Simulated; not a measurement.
Nudged elastic band run: BBrH$_{4}$

Input:

```yaml
crystal:
  periodic: [false, false, false]
  atoms:
    - { symbol: B, position_ang: [0.001416, 0.043011, 0.085319] }
    - { symbol: H, position_ang: [-0.00516, 0.440358, 1.238738] }
    - { symbol: H, position_ang: [1.050272, 0.045983, -0.490666] }
    - { symbol: H, position_ang: [-1.051958, -0.025235, -0.478242] }
    - { symbol: Br, position_ang: [0.089345, -2.421438, 0.834583] }
    - { symbol: H, position_ang: [0.052086, -1.167978, 1.599469] }
basis:
  gaussian: { orbitals: def2-TZVP }
hamiltonian:
  xc: pbe
neb:
  order_check: false
  images: 7
  f_tol: 0.03
  max_iterations: 60
  final_atoms:
    - { symbol: B, position_ang: [0.02419991, -0.73662336, -0.51247198] }
    - { symbol: H, position_ang: [-0.00879763, 0.67440954, 2.24504467] }
    - { symbol: H, position_ang: [1.0629606, -0.150978, -0.5905926] }
    - { symbol: H, position_ang: [-1.05202351, -0.22130504, -0.57810922] }
    - { symbol: Br, position_ang: [0.08826415, -2.62401616, -0.29104008] }
    - { symbol: H, position_ang: [0.02139749, -0.02678598, 2.51637021] }
  initial_path:
    images:
      - { positions_ang: [[0.001416, 0.043011, 0.085319], [-0.00516, 0.440358, 1.238738], [1.050272, 0.045983, -0.490666], [-1.051958, -0.025235, -0.478242], [0.089345, -2.421438, 0.834583], [0.052086, -1.167978, 1.599469]] }
      - { positions_ang: [[0.00028056, 0.0306005, 0.06222152], [-0.00396887, 0.33397353, 1.31224781], [1.04428086, 0.03190437, -0.51897533], [-1.04763567, -0.02380283, -0.50871181], [0.093487, -2.36962349, 0.81630253], [0.04955712, -1.08835109, 1.62611629]] }
      - { positions_ang: [[-0.00085487, 0.01819001, 0.03912403], [-0.00277774, 0.22758906, 1.38575762], [1.03828972, 0.01782574, -0.54728466], [-1.04331334, -0.02237065, -0.53918162], [0.097629, -2.31780899, 0.79802205], [0.04702824, -1.00872417, 1.65276358]] }
      - { positions_ang: [[-0.00199031, 0.00577951, 0.01602655], [-0.00158661, 0.12120459, 1.45926743], [1.03229857, 0.00374711, -0.57559399], [-1.03899101, -0.02093848, -0.56965143], [0.10177099, -2.26599448, 0.77974158], [0.04449936, -0.92909726, 1.67941087]] }
      - { positions_ang: [[-0.00312575, -0.00663098, -0.00707094], [-0.00039548, 0.01482012, 1.53277723], [1.02630743, -0.01033152, -0.60390332], [-1.03466868, -0.0195063, -0.60012124], [0.10591299, -2.21417997, 0.76146111], [0.04197048, -0.84947035, 1.70605816]] }
      - { positions_ang: [[0.00370567, -0.18912908, -0.1334212], [-0.00249602, 0.17971748, 1.71084409], [1.03547072, -0.04549314, -0.60057564], [-1.03900739, -0.06995599, -0.59461824], [0.10150078, -2.31663902, 0.49833581], [0.03682723, -0.64379925, 1.90863617]] }
      - { positions_ang: [[0.01053708, -0.37162717, -0.25977146], [-0.00459655, 0.34461483, 1.88891095], [1.04463401, -0.08065476, -0.59724796], [-1.04334609, -0.12040567, -0.58911523], [0.09708857, -2.41909807, 0.23521051], [0.03168399, -0.43812816, 2.11121418]] }
      - { positions_ang: [[0.01736849, -0.55412527, -0.38612172], [-0.00669709, 0.50951219, 2.06697781], [1.0537973, -0.11581638, -0.59392028], [-1.0476848, -0.17085536, -0.58361222], [0.09267636, -2.52155712, -0.02791478], [0.02654074, -0.23245707, 2.31379219]] }
      - { positions_ang: [[0.02419991, -0.73662336, -0.51247198], [-0.00879763, 0.67440954, 2.24504467], [1.0629606, -0.150978, -0.5905926], [-1.05202351, -0.22130504, -0.57810922], [0.08826415, -2.62401616, -0.29104008], [0.02139749, -0.02678598, 2.51637021]] }
```

Command:

```bash
$ dft run input.yaml --threads 2 --pin off --max-ram 3072MiB --backend cpu --events-out ev --progress --plain --runs-dir out
```

Output, in part (warnings, iteration lines, the closing report on the highest movable image, with atoms numbered from 0):

```
NEB end point (image 0): max|allowed force component| = 1.171e-2 eV/Å (the criterion of neb.relax_end_points is 1.000e-2)
NEB end point (image 8): max|allowed force component| = 1.786e-2 eV/Å (the criterion of neb.relax_end_points is 1.000e-2)
NEB iter   1: max|band force component| = 3.536e0 eV/Å  barrier→ = 1.2488 eV  barrier← = 1.9472 eV  Δτ_max = 0.1972 Å  (229 SCF iters)
NEB iter   2: max|band force component| = 1.765e0 eV/Å  barrier→ = 0.5622 eV  barrier← = 1.2606 eV  Δτ_max = 0.2000 Å  (222 SCF iters)
NEB iter   3: max|band force component| = 3.486e0 eV/Å  barrier→ = 0.0000 eV  barrier← = 0.6984 eV  Δτ_max = 0.1006 Å  (218 SCF iters)
NEB iter   4: max|band force component| = 9.662e-1 eV/Å  barrier→ = 0.0000 eV  barrier← = 0.6984 eV  Δτ_max = 0.2000 Å  (198 SCF iters)
NEB iter   5: max|band force component| = 1.755e0 eV/Å  barrier→ = 0.0000 eV  barrier← = 0.6984 eV  Δτ_max = 0.0831 Å  (212 SCF iters)
NEB iter   6: max|band force component| = 8.679e-1 eV/Å  barrier→ = 0.0000 eV  barrier← = 0.6984 eV  Δτ_max = 0.0929 Å  (196 SCF iters)
NEB iter   7: max|band force component| = 1.438e0 eV/Å  barrier→ = 0.0000 eV  barrier← = 0.6984 eV  Δτ_max = 0.0280 Å  (203 SCF iters)
NEB iter   8: max|band force component| = 2.295e-1 eV/Å  barrier→ = -0.0450 eV  barrier← = 0.6533 eV  CI = image 1  Δτ_max = 0.0454 Å  (196 SCF iters)
NEB iter   9: max|band force component| = 1.724e-1 eV/Å  barrier→ = -0.0280 eV  barrier← = 0.6704 eV  CI = image 1  Δτ_max = 0.0904 Å  (201 SCF iters)
NEB iter  10: max|band force component| = 3.385e-1 eV/Å  barrier→ = -0.0033 eV  barrier← = 0.6951 eV  CI = image 1  Δτ_max = 0.0456 Å  (199 SCF iters)
NEB iter  11: max|band force component| = 2.591e-1 eV/Å  barrier→ = -0.0007 eV  barrier← = 0.6977 eV  CI = image 1  Δτ_max = 0.0696 Å  (185 SCF iters)
NEB iter  12: max|band force component| = 6.480e-2 eV/Å  barrier→ = -0.0006 eV  barrier← = 0.6978 eV  CI = image 1  Δτ_max = 0.0265 Å  (193 SCF iters)
NEB iter  13: max|band force component| = 8.004e-2 eV/Å  barrier→ = -0.0002 eV  barrier← = 0.6982 eV  CI = image 1  Δτ_max = 0.0133 Å  (177 SCF iters)
NEB iter  14: max|band force component| = 8.156e-2 eV/Å  barrier→ = 0.0000 eV  barrier← = 0.6984 eV  CI = image 1  Δτ_max = 0.0067 Å  (176 SCF iters)
NEB iter  15: max|band force component| = 3.452e-2 eV/Å  barrier→ = -0.0002 eV  barrier← = 0.6982 eV  CI = image 1  Δτ_max = 0.0117 Å  (169 SCF iters)
NEB iter  16: max|band force component| = 2.053e-2 eV/Å  barrier→ = -0.0001 eV  barrier← = 0.6983 eV  CI = image 1  Δτ_max = 0.0000 Å  (351 SCF iters)
Total energy: -70774.81079906 eV, -2600.9263239757 hartree
Atom 0 at     0.001741     0.040411     0.088908 Å, force    -0.000226    -0.007039    -0.012545 eV/Å
Atom 1 at    -0.004722     0.434015     1.243870 Å, force     0.000065     0.000417     0.006641 eV/Å
Atom 2 at     1.050781     0.045299    -0.487079 Å, force    -0.002374     0.001878     0.003912 eV/Å
Atom 3 at    -1.051990    -0.025618    -0.474656 Å, force     0.002640     0.002057     0.004040 eV/Å
Atom 4 at     0.089039    -2.418653     0.828605 Å, force     0.000259    -0.007780    -0.002677 eV/Å
Atom 5 at     0.051152    -1.160754     1.589554 Å, force    -0.000363     0.010467     0.000629 eV/Å
Dipole moment:     0.003826    -0.085666     0.157402 e Å
```

The forces met the threshold. The highest image is an end point: on this band no image between the ends rises above it. A vibrational analysis next to that end finds imaginary modes (310i cm⁻¹), so it isn't a minimum. The orbitals stay closed-shell, which can raise the energy where a bond breaks towards radicals; this wasn't checked here.

Final band (atoms are numbered from 1 in the order of the input):

```tsv
image	path coordinate (Å)	energy (kJ/mol)	B1–H2 (Å)	Br5–H6 (Å)	B1–Br5 (Å)
0	0.00	0.0	1.22	1.47	2.58
1	0.02	0.0	1.22	1.47	2.57
2	0.43	-6.9	1.26	1.63	2.31
3	0.85	-40.0	1.38	2.01	2.09
4	1.27	-54.6	1.58	2.45	1.98
5	1.69	-58.2	2.00	2.77	1.93
6	2.10	-64.1	2.39	3.11	1.91
7	2.52	-66.8	2.75	3.46	1.90
8	2.94	-67.4	3.10	3.83	1.90
```

Time of the run: 2.7 min on 2 threads of Intel(R) Xeon(R) Platinum 8259CL CPU @ 2.50GHz (Skylake/Cascade Lake) (shared host), peak memory 0.17 GiB.
